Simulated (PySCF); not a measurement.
C₇H₇, charge +1, singlet, geometry from GFN2-xTB (a state made from the parent by changing its charge); HF/3-21G (PySCF).

Starting point, a job that works:

Input for PySCF:
```python
from pyscf import gto, scf

mol = gto.M(
    atom='''
C     2.293435    0.493911    0.321693
C     0.857489    0.188060    0.112994
C     0.496729   -1.187209   -0.057246
C    -0.803053   -1.299319   -0.217684
C    -1.893555   -0.555937   -0.275533
C    -1.481884    0.789163   -0.098973
C    -0.160158    1.132445    0.085670
H     2.619643    0.144548    1.301919
H     2.917536    0.006709   -0.425372
H     2.459312    1.567165    0.267873
H     1.247222   -1.957769   -0.038841
H    -2.920276   -0.834842   -0.423985
H    -2.267870    1.531078   -0.120321
H     0.090408    2.176423    0.213204
''',
    basis='3-21g',
    charge=1,
    spin=0,
    verbose=4,
)

mf = scf.RHF(mol)
mf.kernel()
```

It converges to -267.28942 Eh.

Edit:
```diff
     spin=0,
+    max_memory=4,
 )
```

Q: What does the program do after this edit?

A: max_memory was typed in GB, but PySCF reads MB. The program accepts it and gives the same energy as the correct input, -267.28942 Eh, so here the slip costs only time: roughly 8 s against 1 s on shared cores.

Edit:
```diff
 ''',
-    basis='3-21g',
+    basis='3-12g',
     charge=1,
```

Q: What does the program do after this edit?

A: The basis name is misspelt as 3-12g. The program stops before any SCF cycle: `pyscf.lib.exceptions.BasisNotFoundError: 3-12g`.

Edit:
```diff
     atom='''
-C     2.293435    0.493911    0.321693
-C     0.857489    0.188060    0.112994
-C     0.496729   -1.187209   -0.057246
-C    -0.803053   -1.299319   -0.217684
-C    -1.893555   -0.555937   -0.275533
-C    -1.481884    0.789163   -0.098973
-C    -0.160158    1.132445    0.085670
-H     2.619643    0.144548    1.301919
-H     2.917536    0.006709   -0.425372
-H     2.459312    1.567165    0.267873
-H     1.247222   -1.957769   -0.038841
-H    -2.920276   -0.834842   -0.423985
-H    -2.267870    1.531078   -0.120321
-H     0.090408    2.176423    0.213204
+C     2.29343534    0.49391118    0.32169268
+C     0.85748871    0.18805975    0.11299353
+C     0.49672912   -1.18720891   -0.05724573
+C    -0.80305290   -1.29931904   -0.21768404
+C    -1.89355458   -0.55593682   -0.27553294
+C    -1.48188375    0.78916309   -0.09897274
+C    -0.16015798    1.13244530    0.08566963
+H     2,61964282    0.14454779    1.30191924
+H     2.91753649    0.00670887   -0.42537173
+H     2.45931238    1.56716492    0.26787323
+H     1.24722224   -1.95776900   -0.03884145
+H    -2.92027566   -0.83484168   -0.42398510
+H    -2.26787000    1.53107843   -0.12032076
+H     0.09040782    2.17642333    0.21320428
 ''',
```

Q: What happens when this is run?

A: A coordinate of atom 8 has a decimal comma. The run doesn't converge: `SCF not converged.`.

Edit:
```diff
     atom='''
-C     2.293435    0.493911    0.321693
-C     0.857489    0.188060    0.112994
-C     0.496729   -1.187209   -0.057246
-C    -0.803053   -1.299319   -0.217684
-C    -1.893555   -0.555937   -0.275533
-C    -1.481884    0.789163   -0.098973
-C    -0.160158    1.132445    0.085670
-H     2.619643    0.144548    1.301919
-H     2.917536    0.006709   -0.425372
-H     2.459312    1.567165    0.267873
-H     1.247222   -1.957769   -0.038841
-H    -2.920276   -0.834842   -0.423985
-H    -2.267870    1.531078   -0.120321
-H     0.090408    2.176423    0.213204
+C     2.29343534    0.49391118    0.32169268
+C     0.85748871    0.18805975    0.11299353
+C     0.49672912   -1.18720891   -0.05724573
+C    -0.80305290   -1.29931904   -0.21768404
+C    -1.89355458   -0.55593682   -0.27553294
+C    -1.48188375    0.78916309   -0.09897274
+C    -0.16015798    1.13244530    0.08566963
+H     2.61964282    0.14454779    1.30191924
+H     2.91753649    0.00670887   -0.42537173
+H     2.45931238    1.56716492    0.26787323
+H     1.24722224   -1.95776900   -0.03884145
+H    -2.35557907   -0.68144401   -0.34233641
+H    -2.26787000    1.53107843   -0.12032076
+H     0.09040782    2.17642333    0.21320428
 ''',
```

Q: What happens when this is run?

A: Atom 12 was placed far too close to atom 5. The run ends without an error, but with the wrong result: -266.23120 Eh against -267.28942 Eh for the correct input (664.0 kcal/mol). Signs: nuclear repulsion 267.66 Eh in place of 262.57 Eh.
